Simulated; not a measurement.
All-electron atom: Ts104+ in [Ne] 3s2 3p1 (not the ground configuration). Calculated with a radial shooting solver on a logarithmic mesh with Libxc functionals: scalar-relativistic Kohn-Sham, r2SCAN, spin-polarised, spherical densities, finite nucleus; open shells are filled with parallel spins first (spin-orbit coupling, left out, can overturn this in heavy ions); meta-GGA in the generalised Kohn-Sham scheme; Fermi nuclear charge, rms radius 6.13 fm (estimated from 0.836 A^(1/3) + 0.57 fm).

Normalised radial functions P(r) = r R(r), r in bohr:

| r | 2p down | 3s up | 3p down |
|---|---|---|---|
| 0.0006575 | 0.0556 | 1.0908 | 0.0336 |
| 0.0008095 | 0.0758 | 1.1914 | 0.0458 |
| 0.001005 | 0.1046 | 1.2945 | 0.0631 |
| 0.001237 | 0.1423 | 1.3882 | 0.0859 |
| 0.001535 | 0.1958 | 1.4734 | 0.1180 |
| 0.00189 | 0.2655 | 1.5359 | 0.1599 |
| 0.002346 | 0.3631 | 1.5694 | 0.2183 |
| 0.002888 | 0.4891 | 1.5580 | 0.2935 |
| 0.003556 | 0.6555 | 1.4885 | 0.3922 |
| 0.004413 | 0.8822 | 1.3362 | 0.5256 |
| 0.005434 | 1.1640 | 1.0948 | 0.6897 |
| 0.006744 | 1.5339 | 0.7308 | 0.9015 |
| 0.008303 | 1.9715 | 0.2662 | 1.1458 |
| 0.01031 | 2.5091 | -0.3212 | 1.4337 |
| 0.01269 | 3.0904 | -0.9475 | 1.7230 |
| 0.01575 | 3.7186 | -1.5777 | 1.9936 |
| 0.01939 | 4.2790 | -2.0434 | 2.1595 |
| 0.02387 | 4.7012 | -2.2190 | 2.1439 |
| 0.02963 | 4.8776 | -1.9346 | 1.8293 |
| 0.03648 | 4.6995 | -1.1219 | 1.1573 |
| 0.04527 | 4.1173 | 0.2212 | 0.0706 |
| 0.05574 | 3.2428 | 1.7312 | -1.2191 |
| 0.06917 | 2.1931 | 3.0619 | -2.5056 |
| 0.08517 | 1.2694 | 3.6620 | -3.3084 |
| 0.1057 | 0.5789 | 3.3687 | -3.3807 |
| 0.1301 | 0.2097 | 2.4251 | -2.7305 |
| 0.1602 | 0.0555 | 1.3388 | -1.7240 |
| 0.1989 | 0.0092 | 0.5218 | -0.7921 |
| 0.2448 | 0.0010 | 0.1450 | -0.2658 |
| 0.3039 | 0.0001 | 0.0240 | -0.0557 |

2p down: eigenvalue -44512 eV, 0 radial nodes, <r> = 0.0387 bohr, 90 % of the charge inside 0.0636 bohr. 3s up: eigenvalue -22590 eV, 2 radial nodes at r = 0.00920, 0.0439 bohr, <r> = 0.0942 bohr, 90 % of the charge inside 0.139 bohr. 3p down (empty): eigenvalue -18998.7 eV, 1 radial node at r = 0.0458 bohr, <r> = 0.102 bohr, 90 % of the charge inside 0.152 bohr.

Timing: the run behind this took 0.11 s of wall time on one thread of Arm Neoverse V2. The host was shared with other jobs.
